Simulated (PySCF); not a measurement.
C$_{5}$H$_{16}$GeSi (SMILES C[SiH](C)[Ge]([CH3])([CH3])[CH3]), singlet, at a GFN2-xTB geometry, with bond 13-3 at 2.4 times its length.

Here is a job for PySCF.
```python
from pyscf import gto, scf, mcscf
import numpy

mol = gto.Mole()
mol.atom = '''
    Si    1.51666407   -0.17728054   -0.56475567
    C     2.33540448    1.54130800   -0.53706282
    C     2.43963123   -1.32358570    0.64308556
    Ge   -0.77659414   -0.00929203    0.04621118
    C    -1.81893724    1.07096718   -1.26232689
    C    -1.65718593   -1.79325011    0.13575398
    C    -1.05378453    0.84544734    1.82650259
    H     1.65702183   -0.73271537   -1.92538709
    H     3.38183692    1.49126948   -0.82125854
    H     2.28313217    1.98400269    0.45390783
    H     1.83783624    2.21797375   -1.22549693
    H     2.00985948   -2.32092037    0.63492186
    H     4.96128157   -1.54134274    0.02559765
    H     2.38016750   -0.94866602    1.66131130
    H    -1.44898383    2.09120343   -1.31152631
    H    -2.86808543    1.10867981   -0.98115101
    H    -1.75399073    0.64402835   -2.25905636
    H    -2.71151260   -1.69027565    0.37857769
    H    -1.19844432   -2.41930554    0.89583904
    H    -1.58131726   -2.31280576   -0.81522407
    H    -2.11256559    0.89921295    2.06539263
    H    -0.56220324    0.28018746    2.61343571
    H    -0.65612233    1.85640053    1.84202281
'''
mol.basis = 'sto-3g'
mol.verbose = 4
mol.build()

mf = scf.RHF(mol)
mf.kernel()
mc = mcscf.CASSCF(mf, 5, 4)
mc.fix_spin_(ss=0.0)
mc = mc.state_average_([0.5, 0.5])
mc.kernel()
```

**Question.** What SCF-reference Mulliken (on the basis functions themselves) charges in atom order does PySCF with SA2-CASSCF(4,5)/STO-3G give?

**Answer.** Si1 0.63, C2 -0.36, C3 -0.24, Ge4 0.54, C5 -0.33, C6 -0.34, C7 -0.33, H8 -0.16, H9 0.06, H10 0.05, H11 0.05, H12 0.05, H13 -0.10, H14 0.05, H15 0.05, H16 0.05, H17 0.05, H18 0.05, H19 0.05, H20 0.05, H21 0.05, H22 0.05, H23 0.05

**Question.** Give the number of basis functions at the level SA2-CASSCF(4,5)/STO-3G.

**Answer.** 68

**Question.** Predict the SCF-reference HOMO energy from SA2-CASSCF(4,5)/STO-3G.

**Answer.** -5.07 eV

**Question.** Roughly what does it cost on one core?

**Answer.** roughly 11 core-seconds.
